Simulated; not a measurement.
Consider the formal exchange of groups at the Si–O bond: `[OH][Cd][O][SiH3]` + `F[CH]1[CH2][AlH]1` → `F[CH]1[CH2][Al]1[SiH3]` + `[OH][Cd][OH]`.

Isolated molecules relaxed with PBE0-D4/def2-TZVP; ΔE leaves out vibrations. CCSD(T)/CBS is the MP2 limit (def2-TZVPP, def2-QZVPP) plus CCSD(T) − MP2 in def2-TZVPP, frozen cores. Functionals use def2-TZVPP. def2 core potentials past Kr. For Cd outer-core shells are correlated without core-valence functions, which leaves a few kJ/mol of doubt a bond. One conformer a species, not always the lowest.

**Question.** Is it downhill or uphill in electronic energy at CCSD(T)/CBS, and by how much? (Best estimate.)

**Answer.** The program gave: Uphill: ΔE = +21.1 kcal/mol.

**Question.** What do these levels give: r2SCAN, PBE0, HF/def2-TZVPP, SCS-MP2/def2-TZVPP, MP2/CBS(def2), CCSD/CBS(def2)? (Estimate.)

**Answer.** The program gave: r2SCAN 19.2, PBE0 16.8, HF/def2-TZVPP 29.1, SCS-MP2/def2-TZVPP 24.9, MP2/CBS(def2) 23.1, CCSD/CBS(def2) 22.1 kcal/mol.

Largest T1 diagnostic among the species: 0.017.

In def2-TZVPP, CCSD(T) changes the Hartree–Fock value by −7.4 kcal/mol (the triples alone add −1.0 kcal/mol) and MP2 changes it by −5.3 kcal/mol. From PBE to PBE0 (25 % exact exchange), in def2-TZVPP and without D4, ΔE moves by +3.1 kcal/mol.

Wall times of runs on species here (5 to 11 atoms): PBE0-D4/def2-TZVPP single point (4 runs), 0.5 to 3.7 s each; CCSD(T)/def2-TZVPP single point (4 runs), 11 s to 3.5 min each. They ran on 2 to 4 threads of various AMD EPYC and Arm Neoverse processors. The hosts were shared with other jobs. The program was a development build.
